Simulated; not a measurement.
Consider the ligand exchange at a Ge–C bond: `[SH][GeH2][CH](Cl)Cl` + silanol → `[SiH3][O][GeH2][SH]` + `ClCCl`.

Computed with an electronic-structure code on PBE0-D4/def2-TZVP structures; ΔE is electronic, products minus reactants. CCSD(T)/CBS adds triple-zeta CCSD(T) − MP2 to the extrapolated MP2 energy (def2 sets, frozen cores). This one scheme is used for every species. Functionals use def2-TZVPP. B3LYP here is the variant with VWN-RPA as its local correlation; programs differ in this. For Ge outer-core shells are correlated without core-valence functions, which leaves a few kJ/mol of doubt a bond. Scalar relativity is left out up to krypton. Each species was taken in one conformer, which may not be the lowest.

CCSD(T)/CBS gives -14.9 kcal/mol.

Another level gave -16.5 kcal/mol. Which?
A. HF/def2-TZVPP
B. PBE/def2-TZVPP
C. B3LYP/def2-TZVPP
D. B3LYP-D4/def2-TZVPP

D. B3LYP-D4 -16.5, PBE -14.8, HF/def2-TZVPP -22.5, B3LYP -17.8 kcal/mol.

Largest T1 diagnostic among the species: 0.012.

From PBE to PBE0 (25 % exact exchange), in def2-TZVPP and without D4, ΔE moves by −0.9 kcal/mol. In def2-TZVPP, CCSD(T) changes the Hartree–Fock value by +6.5 kcal/mol (the triples alone add +0.8 kcal/mol) and MP2 changes it by +7.6 kcal/mol. The D4 term adds +1.3 kcal/mol with B3LYP and +0.7 kcal/mol with PBE0; it sums over pairs of atoms, weighted by their polarisabilities, and B3LYP, whose exchange is more repulsive, gets the larger term.

CCSD(T)/CBS has its own doubt, a few kJ/mol and more with outer-core shells, so smaller differences from it don't rank the levels.

Wall times of runs on species here (5 to 10 atoms): PBE0-D4/def2-TZVPP single point (4 runs), 1 to 6 s each; B3LYP-D4/def2-TZVPP single point (4 runs), 1.2 to 9 s each; PBE0-D4/def2-TZVP vibrational analysis (2 runs), 12 to 22 s each; PBE0-D4/def2-TZVP relaxation (4 runs), 6 to 60 s each; CCSD(T)/def2-TZVPP single point (4 runs), 3.8 s to 5.6 min each. They ran on 2 to 4 threads of Arm Neoverse N1 or Arm Neoverse V1 (where recorded). Some hosts were shared with other jobs. The program was a development build.
